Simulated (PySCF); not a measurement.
Someone meant to run R2SCAN/def2-SV(P) in PySCF on lanthanum atom (La), doublet (typed; the unrestricted solution is spin-contaminated) (core potentials on La).

Here is a job for PySCF.
```python
from pyscf import gto, scf, dft

mol = gto.M(
    atom='''
La    0.000000    0.000000    0.000000
''',
    basis='df2-sv(p)',
    charge=0,
    spin=1,
    verbose=4,
)

mf = dft.UKS(mol)
mf.xc = 'r2scan'
mf.kernel()
```

It wrote (shortened):

```
Traceback (most recent call last):
  File "site-packages/pyscf/gto/basis/__init__.py", line 695, in load
  File "site-packages/basis_set_exchange/api.py", line 213, in get_basis
  File "site-packages/basis_set_exchange/api.py", line 84, in _get_basis_metadata
KeyError: 'Basis set df2-sv(p) does not exist'

During handling of the above exception, another exception occurred:

Traceback (most recent call last):
  File "input.py", line 3, in <module>
    mol = gto.M(
          ^^^^^^
  File "site-packages/pyscf/gto/mole.py", line 119, in M
  File "site-packages/pyscf/gto/mole.py", line 2563, in build
  File "site-packages/pyscf/gto/mole.py", line 458, in format_basis
  File "site-packages/pyscf/gto/mole.py", line 493, in converter
  File "site-packages/pyscf/gto/mole.py", line 486, in load
  File "site-packages/pyscf/gto/basis/__init__.py", line 698, in load
pyscf.lib.exceptions.BasisNotFoundError: df2-sv(p)
```

Diagnose this run.

The basis name is misspelt as df2-sv(p). The program stops before any SCF cycle: `pyscf.lib.exceptions.BasisNotFoundError: df2-sv(p)`. Mend: type def2-SV(P), and add the matching core potential for La, which the input also lacks: this basis is made for use with it, and PySCF does not load it from the basis name alone.
```diff
 ''',
-    basis='df2-sv(p)',
+    basis='def2-sv(p)',
+    ecp={'La': 'def2-sv(p)'},
     charge=0,
```
The mended run converges to -31.48918 Eh.
